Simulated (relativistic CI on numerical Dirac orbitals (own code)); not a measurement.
## Energy levels of Bh LXXX

These numbers are calculated, not measured: Dirac-Coulomb-Breit CI, KLI orbitals optimised for each configuration, model QED, unscaled Slater integrals (own radial code, finite nucleus).

Configuration list (outside the closed core [Ne] 3s2): 3p6 3d10, 3p6 3d9 4s, 3p6 3d9 4p, 3p6 3d9 4d, 3p5 3d10 4s, 3p6 3d9 4f, 3p6 3d8 4s2, 3p5 3d10 4p, 3p6 3d8 4s 4p, 3p5 3d10 4d, 3p6 3d8 4s 4d, 3p6 3d9 5s, 3p6 3d8 4p2, 3p5 3d9 4s2, 3p5 3d10 4f, 3p6 3d9 5p. Levels of other configurations are missing.

```
No.      Configuration  Term  J  E (10³ cm⁻¹)    %  Next component (%)         jj configuration (%)
 41         3p6 3d9 4d    1S  0       42836.5   62               36 3P   3d3/2^3 3d5/2^6 4d3/2 (93)
 42         3p6 3d9 4f   3H°  6       42859.5  100                              3d5/2^5 4f7/2 (100)
 43         3p6 3d9 4f   1D°  2       42884.6   53              30 3P°           3d5/2^5 4f7/2 (99)
 44         3p6 3d9 4f   3F°  4       42947.7   65              32 1G°          3d5/2^5 4f7/2 (100)
 45         3p6 3d9 4f   3G°  5       42968.4   83              16 1H°          3d5/2^5 4f7/2 (100)
 46         3p6 3d9 4f   1F°  3       42978.6   46              46 3D°           3d5/2^5 4f7/2 (99)
 47         3p6 3d9 4f   1P°  1       43263.0   47              32 3D°           3d5/2^5 4f7/2 (95)
 48         3p6 3d9 4d    3P  1       43481.3   51               30 3S  3d3/2^3 3d5/2^6 4d5/2 (100)
 49         3p6 3d9 4d    3G  4       43514.9   49               40 1G  3d3/2^3 3d5/2^6 4d5/2 (100)
 50         3p6 3d9 4d    3D  2       43545.0   50               25 3P  3d3/2^3 3d5/2^6 4d5/2 (100)
 51         3p6 3d9 4d    3F  3       43568.6   50               25 1F  3d3/2^3 3d5/2^6 4d5/2 (100)
 52        3p5 3d10 4p    3D  3       45432.7  100                              3p3/2^3 4p3/2 (100)
 53        3p5 3d10 4p    1P  1       45437.8   56               37 3S          3p3/2^3 4p3/2 (100)
 54        3p5 3d10 4p    3P  2       45504.5   67               33 1D          3p3/2^3 4p3/2 (100)
 55         3p6 3d9 4f   3H°  4       45606.9   84              13 1G°  3d3/2^3 3d5/2^6 4f5/2 (100)
 56         3p6 3d9 4f   3F°  2       45646.1   52              36 1D°   3d3/2^3 3d5/2^6 4f5/2 (99)
 57         3p6 3d9 4f   3G°  3       45715.1   69              25 1F°  3d3/2^3 3d5/2^6 4f5/2 (100)
 58        3p5 3d10 4p    1S  0       45807.8   64               35 3P           3p3/2^3 4p3/2 (98)
 59         3p6 3d9 4f   1P°  1       45930.4   53              32 3D°   3d3/2^3 3d5/2^6 4f5/2 (98)
 60         3p6 3d9 4f   3P°  2       45962.4   50              37 3D°   3d3/2^3 3d5/2^6 4f7/2 (99)
 61         3p6 3d9 4f   3H°  5       46000.2   47              40 1H°  3d3/2^3 3d5/2^6 4f7/2 (100)
 62         3p6 3d9 4f   3F°  3       46048.3   42              37 3D°  3d3/2^3 3d5/2^6 4f7/2 (100)
 63         3p6 3d9 4f   3G°  4       46065.3   46              27 1G°  3d3/2^3 3d5/2^6 4f7/2 (100)
 64        3p5 3d10 4d   3P°  0       47491.9  100                              3p3/2^3 4d3/2 (100)
 65        3p5 3d10 4d   3P°  1       47546.9   57              38 3D°          3p3/2^3 4d3/2 (100)
 66        3p5 3d10 4d   3F°  3       47547.4   53              40 1F°          3p3/2^3 4d3/2 (100)
 67        3p5 3d10 4d   3D°  2       47595.2   54              19 1D°          3p3/2^3 4d3/2 (100)
 68        3p5 3d10 4d   3F°  4       48686.0  100                              3p3/2^3 4d5/2 (100)
 69        3p5 3d10 4d   1P°  1       48718.4   61              27 3P°          3p3/2^3 4d5/2 (100)
 70        3p5 3d10 4d   1D°  2       48718.9   47              42 3P°          3p3/2^3 4d5/2 (100)
 71        3p5 3d10 4d   3D°  3       48759.2   71              26 1F°          3p3/2^3 4d5/2 (100)
 72        3p5 3d10 4f    3D  1       50731.0  100                              3p3/2^3 4f5/2 (100)
 73        3p5 3d10 4f    3G  4       50802.8   54               42 1G          3p3/2^3 4f5/2 (100)
 74        3p5 3d10 4f    3D  2       50823.2   55               43 3F           3p3/2^3 4f5/2 (96)
 75        3p5 3d10 4f    3F  3       50864.9   51               23 3G          3p3/2^3 4f5/2 (100)
 76        3p5 3d10 4f    3G  5       51139.8  100                              3p3/2^3 4f7/2 (100)
 77        3p5 3d10 4f    1F  3       51200.8   45               40 3D          3p3/2^3 4f7/2 (100)
 78        3p5 3d10 4f    3F  4       51255.1   71               25 1G          3p3/2^3 4f7/2 (100)
 79        3p5 3d10 4f    1D  2       51292.5   64               23 3D           3p3/2^3 4f7/2 (96)
 80         3p6 3d9 5s    3D  3       52842.6  100                                 3d5/2^5 5s (100)
 81         3p6 3d9 5s    1D  2       52853.5   60               40 3D             3d5/2^5 5s (100)
 82         3p6 3d9 5p   3P°  2       53598.3   49              35 3D°          3d5/2^5 5p1/2 (100)
 83         3p6 3d9 5p   3F°  3       53600.8   45              33 1F°          3d5/2^5 5p1/2 (100)
 84        3p5 3d10 4s   3P°  0       54753.4  100                           3p1/2 3p3/2^4 4s (100)
 85        3p5 3d10 4s   3P°  1       54773.7   66              33 1P°       3p1/2 3p3/2^4 4s (100)
 86         3p6 3d9 5s    3D  1       55936.3   97    2 3p5 3d10 4p 3D      3d3/2^3 3d5/2^6 5s (97)
 87         3p6 3d9 5s    3D  2       55951.5   60               40 1D     3d3/2^3 3d5/2^6 5s (100)
 88        3p5 3d10 4p    3D  1       56287.9   72               22 1P     3p1/2 3p3/2^4 4p1/2 (97)
 89         3p6 3d9 5p   3F°  4       56528.1  100                              3d5/2^5 5p3/2 (100)
 90        3p5 3d10 4p    3P  0       56529.6   65               35 1S    3p1/2 3p3/2^4 4p1/2 (100)
 91         3p6 3d9 5p   1D°  2       56541.3   43              42 3P°          3d5/2^5 5p3/2 (100)
 92         3p6 3d9 5p   1P°  1       56545.8   56              32 3P°          3d5/2^5 5p3/2 (100)
 93         3p6 3d9 5p   3D°  3       56559.5   71              27 1F°          3d5/2^5 5p3/2 (100)
 94         3p6 3d9 5p   3F°  2       56697.8   73              24 1D°  3d3/2^3 3d5/2^6 5p1/2 (100)
 95         3p6 3d9 5p   3D°  1       56718.6   48              37 1P°  3d3/2^3 3d5/2^6 5p1/2 (100)
 96        3p6 3d8 4s2    3F  4       59358.6   82               18 1G                 3d5/2^4 (99)
 97        3p6 3d8 4s2    1D  2       59487.8   48               44 3P                3d5/2^4 (100)
 98         3p6 3d9 5p   3P°  0       59618.7  100                      3d3/2^3 3d5/2^6 5p3/2 (100)
 99         3p6 3d9 5p   3F°  3       59638.7   53              40 1F°  3d3/2^3 3d5/2^6 5p3/2 (100)
100         3p6 3d9 5p   3P°  1       59640.4   52              41 3D°  3d3/2^3 3d5/2^6 5p3/2 (100)
101         3p6 3d9 5p   3D°  2       59657.4   53              20 1D°  3d3/2^3 3d5/2^6 5p3/2 (100)
102        3p6 3d8 4s2    1S  0       59780.8   56               43 3P                 3d5/2^4 (99)
103  3d8(3F) 4s<4F> 4p   5D°  4       60690.9   30              20 5F°       3d5/2^4 4s 4p1/2 (100)
104  3d8(3F) 4s<4F> 4p   3G°  5       60804.5   44              22 5G°       3d5/2^4 4s 4p1/2 (100)
105  3d8(1D) 4s<2D> 4p   3D°  2       60825.3   28              20 3F°       3d5/2^4 4s 4p1/2 (100)
106      3p6 3d8 4s 4p   3F°  4       60826.9   27              22 3G°       3d5/2^4 4s 4p1/2 (100)
107  3d8(3F) 4s<2F> 4p   3D°  3       60833.9   36              25 3F°       3d5/2^4 4s 4p1/2 (100)
108  3d8(3P) 4s<4P> 4p   3D°  3       60941.1   32              23 3F°       3d5/2^4 4s 4p1/2 (100)
109  3d8(1D) 4s<2D> 4p   1D°  2       60952.1   24              22 3F°       3d5/2^4 4s 4p1/2 (100)
110  3d8(1D) 4s<2D> 4p   3D°  1       60956.2   33              27 3P°       3d5/2^4 4s 4p1/2 (100)
```

Energies count from the lowest computed level; ° marks odd parity. Percentages are summed over parent terms; the parents shown are those of the largest component, closed shells are left out there, and <> holds an intermediate term. Filled j subshells are mostly left out of the jj labels.

The mean weight of the leading LS term, summed over parents, in these 70 levels is 61 %, and that of the leading jj configuration (from the same eigenvectors) 99 %, so jj coupling describes them better and the LS labels are nominal.

At this charge energies of transitions that change n are usually good to better than 1 %, and those within a shell (Δn = 0) to a few per cent.

LS names give the leading component of a level, which can be under half, so a name can repeat, a term be missing and a line seem to break the LS rules.

Cost: the calculation behind this needed 1.5 s of wall time on one thread (processor not recorded).
